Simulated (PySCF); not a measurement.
Job file and geometry (Å, from PBE0-D3(BJ)/def2-SVP) of an NMR shielding run on `C(C)[O][Ga-]([O]CC)([O]CC)[O]CC`, [C₈H₂₀GaO₄]-, PySCF, GIAO PBE/pcSseg-1 NMR shielding, non-relativistic, gas phase; density fitting, a coarse starting grid and PySCF grid level 2 are the driver's defaults:

```
$ OMP_NUM_THREADS=2 python probes_run.py task.json out

{"job": {"kind": "nmr", "xc": "PBE", "basis": "pcSseg-1", "pop": false}, "charge": -1, "multiplicity": 1}
C      1.412674     2.165435    -2.278532
C      0.002392     1.607010    -2.423911
O     -0.094497     0.287907    -2.026215
Ga    -0.243908    -0.195891    -0.260770
O      0.646284     1.109876     0.716579
C      0.193485     1.503458     1.961212
C     -0.997172     2.450356     1.881806
O      0.504887    -1.869699    -0.058866
C      1.818091    -2.071884    -0.443908
C      2.815894    -1.548603     0.583210
O     -1.974005    -0.296458     0.366250
C     -2.494247    -1.451294     0.918363
C     -2.693478    -2.567757    -0.098448
H      1.698009     2.144106    -1.215183
H      2.125561     1.544220    -2.845666
H      1.481253     3.204005    -2.649080
H     -0.690053     2.276263    -1.864140
H     -0.306842     1.688162    -3.490329
H     -0.097074     0.639562     2.602022
H      1.020723     2.010567     2.506189
H     -0.741462     3.327249     1.264290
H     -1.840947     1.922613     1.410249
H     -1.308049     2.803737     2.881223
H      2.042392    -1.597428    -1.425355
H      1.993717    -3.160921    -0.590685
H      2.660590    -2.051109     1.552269
H      3.860108    -1.714864     0.264264
H      2.651433    -0.470258     0.738729
H     -3.476034    -1.213500     1.385403
H     -1.860037    -1.851472     1.741578
H     -3.150101    -3.461238     0.363355
H     -3.344611    -2.224252    -0.918786
H     -1.715919    -2.849745    -0.520013
```

**Question.** What does the program print?

**Answer.** 
```
coarse grid: 119016 points
cycle   1  E = -2540.7776872965  dE =  6.256e-01  |g| = 2.133e+00  |ddm| = 5.127e+00
cycle   2  E = -2536.0172472689  dE =  4.760e+00  |g| = 5.036e+00  |ddm| = 1.419e+01
cycle   3  E = -2541.3214169101  dE = -5.304e+00  |g| = 9.356e-01  |ddm| = 1.377e+01
cycle   4  E = -2541.4781882104  dE = -1.568e-01  |g| = 3.104e-01  |ddm| = 1.188e+00
cycle   5  E = -2541.4902535827  dE = -1.207e-02  |g| = 9.179e-02  |ddm| = 2.447e-01
cycle   6  E = -2541.4917609740  dE = -1.507e-03  |g| = 5.325e-02  |ddm| = 1.461e-01
cycle   7  E = -2541.4922332340  dE = -4.723e-04  |g| = 1.453e-02  |ddm| = 5.465e-02
cycle   8  E = -2541.4922704257  dE = -3.719e-05  |g| = 3.909e-03  |ddm| = 1.430e-02
cycle   9  E = -2541.4922738273  dE = -3.402e-06  |g| = 1.019e-03  |ddm| = 4.269e-03
final grid: 255232 points
cycle  10  E = -2541.4922720815  dE =  4.393e-08  |g| = 1.803e-03  |ddm| = 5.190e-03
cycle  11  E = -2541.4922698037  dE =  2.278e-06  |g| = 3.912e-03  |ddm| = 5.389e-03
cycle  12  E = -2541.4922727111  dE = -2.907e-06  |g| = 4.869e-04  |ddm| = 3.688e-03
cycle  13  E = -2541.4922727618  dE = -5.074e-08  |g| = 1.015e-04  |ddm| = 5.427e-04
cycle  14  E = -2541.4922727633  dE = -1.518e-09  |g| = 1.836e-05  |ddm| = 7.572e-05
cycle  15  E = -2541.4922727634  dE = -5.275e-11  |g| = 7.418e-06  |ddm| = 2.147e-05
converged SCF energy = -2541.4922727634

GIAO shielding tensors (ppm)
atom      isotropic    diamagn.    paramagn.     s11        s22        s33       span
  0 C      155.810     250.559     -94.749    136.058    151.722    179.651     43.593
  1 C      113.202     239.550    -126.348     84.942     95.902    158.763     73.821
  2 O      274.984     408.337    -133.352    227.675    276.450    320.828     93.154
  3 Ga    1509.408    2650.745   -1141.337   1489.374   1513.551   1525.299     35.925
  4 O      249.731     407.241    -157.510    205.826    255.824    287.544     81.718
  5 C      114.226     239.667    -125.441     86.692     97.455    158.531     71.839
  6 C      155.285     250.496     -95.211    134.519    150.904    180.432     45.913
  7 O      267.913     408.515    -140.602    216.350    266.791    320.599    104.249
  8 C      113.779     240.522    -126.743     84.656     96.768    159.913     75.258
  9 C      156.031     250.692     -94.661    136.619    152.235    179.240     42.621
 10 O      267.169     408.597    -141.427    219.808    272.100    309.600     89.792
 11 C      112.362     238.408    -126.046     84.725     93.421    158.941     74.216
 12 C      155.582     249.819     -94.237    135.459    151.762    179.525     44.066
 13 H       28.803      33.702      -4.899     23.743     28.961     33.706      9.963
 14 H       30.469      31.113      -0.644     27.419     28.868     35.119      7.699
 15 H       30.817      28.778       2.039     27.293     27.625     37.533     10.240
 16 H       26.901      32.139      -5.238     22.247     26.173     32.284     10.037
 17 H       27.341      28.958      -1.617     21.364     26.783     33.877     12.513
 18 H       26.880      32.216      -5.336     22.161     26.141     32.340     10.179
 19 H       27.365      29.687      -2.322     21.394     26.985     33.716     12.322
 20 H       30.446      31.263      -0.817     27.184     29.188     34.965      7.780
 21 H       28.851      33.069      -4.218     23.563     29.798     33.190      9.627
 22 H       30.693      28.733       1.960     27.103     27.427     37.549     10.446
 23 H       26.703      31.979      -5.277     21.766     26.309     32.033     10.268
 24 H       27.426      28.978      -1.553     21.449     26.878     33.950     12.502
 25 H       30.263      31.283      -1.020     27.539     28.301     34.949      7.409
 26 H       30.741      29.088       1.653     27.204     27.630     37.388     10.185
 27 H       28.866      33.796      -4.930     23.636     29.312     33.651     10.015
 28 H       27.295      28.809      -1.513     21.235     26.981     33.671     12.436
 29 H       26.816      31.731      -4.915     22.026     25.877     32.544     10.518
 30 H       30.809      27.849       2.960     27.357     27.484     37.586     10.230
 31 H       30.424      30.457      -0.033     27.364     28.647     35.262      7.898
 32 H       28.994      32.863      -3.869     23.512     29.743     33.726     10.214
```

**Question.** Turn these shieldings into chemical shifts. References, each an isolated molecule treated in the same way: ¹³C (180.03 ppm), ¹H (31.20 ppm) against TMS; ¹⁷O (334.63 ppm) vs H2O; ⁷¹Ga (1663.69 ppm) vs GaH4-.

**Answer.** Averaging equivalent atoms: C 1/5/8/11: 66.6; C 0/6/9/12: 24.4; O 2/4/7/10: 69.7; Ga 3: 154; H 16/17/18/19/23/24/28/29: 4.11; H 13/14/15/20/21/22/25/26/27/30/31/32: 1.18 ppm. Experimental scales use liquid or dissolved standards, which lie at an offset from isolated H2O (liquid H2O: subtract about 36 ppm).

Relativistic effects, spin–orbit coupling among them, are left out; they matter for Ga and for the light atoms bonded to it.

Size and cost of the density-fitted run: 345 basis functions; peak memory 2.5 GiB.

Timing: the PBE/pcSseg-1 NMR shielding run behind this (33 atoms in its input) took 89 s on 2 threads of AMD EPYC 9R45. The host was shared with other jobs.
